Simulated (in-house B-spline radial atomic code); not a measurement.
Whole-atom quantities along the 53-electron series, configuration [Kr] 4d10 4f7. Computed with a B-spline radial code for spherical atoms: non-relativistic Hartree-Fock, average of the configuration, point nuclei.

For ions that NIST doesn't list, the configuration is carried over from the isoelectronic series.

This level leaves out relativity, spin-orbit splitting included, which matters for heavy ions.

| ion | Z | E/Z² (Eh) | Σ<r²> (bohr²) | n(0)/Z³ (bohr⁻³) | Lamb diamagnetic shielding (ppm) | repulsion over attraction |
| --- | --- | --- | --- | --- | --- | --- |
| Hs55+ | 108 | -3.0434 | 2.3355 | 0.72484 | 12927.8 | 0.097387 |
| Mt56+ | 109 | ? | ? | ? | ? | ? |
| Ds57+ | 110 | -3.0554 | 2.2223 | 0.72524 | 13196.5 | 0.095847 |
| Rg58+ | 111 | -3.0612 | 2.1689 | 0.72543 | 13330.8 | 0.095094 |
| Cn59+ | 112 | ? | ? | ? | ? | ? |
| Fl61+ | 114 | ? | ? | ? | ? | ? |
| Mc62+ | 115 | -3.0837 | 1.9735 | 0.72618 | 13868.1 | 0.09219 |
| Lv63+ | 116 | -3.0891 | 1.9288 | 0.72636 | 14002.4 | 0.09149 |
| Ts64+ | 117 | -3.0945 | 1.8857 | 0.72654 | 14136.8 | 0.090801 |
| Og65+ | 118 | -3.0997 | 1.844 | 0.72671 | 14271.1 | 0.090121 |

(1) Fill in the row of Mt56+.

(2) Fill in the row of Cn59+.

(3) Fill in the row of Fl61+.

(4) With what power of Z does the column «Σ<r²> (bohr²)» change over this range?

## Answers

(1) E/Z² (Eh): -3.0495; Σ<r²> (bohr²): 2.2778; n(0)/Z³ (bohr⁻³): 0.72504; Lamb diamagnetic shielding (ppm): 13062.2; repulsion over attraction: 0.096611.

(2) E/Z² (Eh): -3.067; Σ<r²> (bohr²): 2.1173; n(0)/Z³ (bohr⁻³): 0.72562; Lamb diamagnetic shielding (ppm): 13465.2; repulsion over attraction: 0.094352.

(3) E/Z² (Eh): -3.0782; Σ<r²> (bohr²): 2.0197; n(0)/Z³ (bohr⁻³): 0.726; Lamb diamagnetic shielding (ppm): 13733.8; repulsion over attraction: 0.0929.

(4) A fit of the logarithm of its size against log Z from Z = 108 to 118 has slope -2.67. Unscreened non-relativistic hydrogenic orbitals would give -2.

Run times: 10 timed runs behind this needed 0.05 to 0.09 s of wall time each (median 0.08 s), on one thread (processor not recorded).
